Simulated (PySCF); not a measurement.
All values below come from M06-2X/def2-TZVP // PBE0-D3(BJ)/def2-SVP (PySCF). Isolated molecules, 0 K electronic values unless said otherwise. 

Reference species: [Ga(CH3)3(NH3)] (neutral, multiplicity 1).

- dipole moment: 4.54 D
- HOMO: -7.89 eV

Changed species: [Ga(CH3)3(CH3CN)] (adduct with CH3CN; the reference has adduct with NH3).

Predict the effect on the dipole moment and HOMO.

the dipole moment increases by 2.76 D, to 7.30 D; the HOMO increases by 0.22 eV, to -7.67 eV.
